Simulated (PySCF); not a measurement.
## Field gradients at the hydrogen positions

C₇H₁₃FOSi.
Geometry (GFN2-xTB, Å), atoms numbered from 1 in this order:
```xyz
23
C7H13FOSi angstrom
C      0.6142   -0.5269   -1.4663
C      0.1710   -0.0434   -0.1218
C      1.0719    0.0580    0.8779
Si     2.9018   -0.4133    0.6763
C      0.7022    0.5316    2.1921
O     -0.0670    1.3608    2.5539
F      1.4475   -0.1086    3.1702
C     -1.2959    0.2603    0.0383
C     -1.6825    1.4452   -0.8534
C     -2.1587   -0.9669   -0.2721
H     -0.2041   -0.5519   -2.1782
H      1.0337   -1.5288   -1.3879
H      1.3953    0.1221   -1.8579
H      3.6639   -0.0729    1.8689
H      2.9614   -1.8501    0.3938
H      3.4255    0.3417   -0.4677
H     -1.4922    0.5533    1.0710
H     -1.0788    2.3135   -0.6013
H     -2.7280    1.6958   -0.6930
H     -1.5430    1.2163   -1.9071
H     -2.0634   -1.2788   -1.3091
H     -3.2035   -0.7303   -0.0848
H     -1.8762   -1.7999    0.3682
```

Level: PBE0/pcSseg-1 (PySCF, non-relativistic); Q(2H) = 0.00286 b; rigid geometry, the same for H and D, with no vibrational averaging.

Question: Rank these positions by the coupling χzz of a deuteron there, largest first.
A. H14 (Si–H hydrogen)
B. H16 (Si–H hydrogen)
C. H17 (methine hydrogen)
D. H23 (methyl hydrogen)

Answer: D (210 kHz), C (193 kHz), A (112 kHz), B (108 kHz).

Question: What are Vzz, η and χzz (234.96 MHz × Q × Vzz) at all hydrogens?

Answer: 
```json
{"atom": "H11", "bonded to": "C1", "bond length (Å)": "1.085", "Vzz (au)": "0.3171", "η": "0.03", "χzz (kHz)": "213"}
{"atom": "H12", "bonded to": "C1", "bond length (Å)": "1.089", "Vzz (au)": "0.3104", "η": "0.02", "χzz (kHz)": "209"}
{"atom": "H13", "bonded to": "C1", "bond length (Å)": "1.088", "Vzz (au)": "0.3109", "η": "0.02", "χzz (kHz)": "209"}
{"atom": "H14", "bonded to": "Si4", "bond length (Å)": "1.456", "Vzz (au)": "0.1662", "η": "0.03", "χzz (kHz)": "112"}
{"atom": "H15", "bonded to": "Si4", "bond length (Å)": "1.466", "Vzz (au)": "0.1618", "η": "0.02", "χzz (kHz)": "109"}
{"atom": "H16", "bonded to": "Si4", "bond length (Å)": "1.467", "Vzz (au)": "0.1600", "η": "0.03", "χzz (kHz)": "108"}
{"atom": "H17", "bonded to": "C8", "bond length (Å)": "1.091", "Vzz (au)": "0.2866", "η": "0.05", "χzz (kHz)": "193"}
{"atom": "H18", "bonded to": "C9", "bond length (Å)": "1.087", "Vzz (au)": "0.3135", "η": "0.02", "χzz (kHz)": "211"}
{"atom": "H19", "bonded to": "C9", "bond length (Å)": "1.087", "Vzz (au)": "0.3160", "η": "0.02", "χzz (kHz)": "212"}
{"atom": "H20", "bonded to": "C9", "bond length (Å)": "1.087", "Vzz (au)": "0.3158", "η": "0.03", "χzz (kHz)": "212"}
{"atom": "H21", "bonded to": "C10", "bond length (Å)": "1.087", "Vzz (au)": "0.3161", "η": "0.03", "χzz (kHz)": "212"}
{"atom": "H22", "bonded to": "C10", "bond length (Å)": "1.087", "Vzz (au)": "0.3150", "η": "0.02", "χzz (kHz)": "212"}
{"atom": "H23", "bonded to": "C10", "bond length (Å)": "1.088", "Vzz (au)": "0.3132", "η": "0.02", "χzz (kHz)": "210"}
```

Question: Average by the element that carries the hydrogen.

Answer: on C: 209 kHz over 10 positions, mean bond length 1.088 Å; on Si: 109 kHz over 3 positions, mean bond length 1.463 Å.

Question: A static deuteron (I = 1) shows a doublet split by (3/2)χ, (3/4)χ(1 + η) and (3/4)χ(1 − η) with the field along z, y and x of the gradient. What are these for H13?

Answer: With |χ| = 208.9 kHz and η = 0.025: 313, 161 and 153 kHz, to first order and without motion.

Geometry: GFN2-xTB, one conformer, isolated molecule. GFN2-xTB frequencies show an imaginary mode (53i cm⁻¹), so this geometry is no minimum at that level. GFN2-xTB bond lengths can be off by several hundredths of an ångström, more for odd bonds, and the gradients follow them. The basis is small and wasn't made for field gradients, so the couplings can be 20 % off.

The PBE0/pcSseg-1 NMR shielding run behind this (23 atoms in its input) took 3.5 min of wall time on one thread (processor not recorded).
